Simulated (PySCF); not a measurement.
A species of formula C6H10NPS has this rotational fingerprint, computed with PBE0/pcSseg-1 in PySCF (dipole) on a GFN2-xTB geometry, gas phase:

| Item | Value |
| --- | --- |
| Rotational constants | A = 1793, B = 1068, C = 728.6 MHz |
| Dipole components | \|μa\| = 0.83 D, \|μb\| = 1.37 D, \|μc\| = 0.31 D |
| Inertial defect | -61.38 u·Å² |
| κ | -0.36 |

**Question.** Which structure is it? (One computed conformer of each.)
A. `Cc1cpc(N(C)C)s1`
B. `Cc1scpc1N(C)C`
C. `[CH3:1][P:2]([CH3:3])(=[NH:4])[c:5]1[cH:6][cH:7][s:8][cH:9]1` with C1–P2–C5–C6 176°

**Answer.** B. It is Cc1scpc1N(C)C, an asymmetric top, point group C1. The candidates at the same level (rigid rotor, commonest isotopes):

```tsv
SMILES	A (MHz)	B (MHz)	C (MHz)	μa (D)	μb (D)	μc (D)	Δ (u·Å²)	point group	rotor
Cc1cpc(N(C)C)s1	2216	923.0	660.7	1.14	2.07	0.21	-10.75	C1	asymmetric top
Cc1scpc1N(C)C	1793	1068	728.6	0.83	1.37	0.31	-61.38	C1	asymmetric top
CP(C)(=N)c1ccsc1	2457	735.1	660.2	1.49	2.12	1.22	-127.69	C1	near-prolate asymmetric top
```

`CP(C)(=N)c1ccsc1` has A 37 % too high; `Cc1cpc(N(C)C)s1` has A 24 % too high. No structure here is proved a minimum.

Cost: 3 timed runs behind this (PBE0/pcSseg-1 NMR shielding; inputs of 19 atoms) took 34 to 78 s of wall time each, on one thread (processor not recorded).
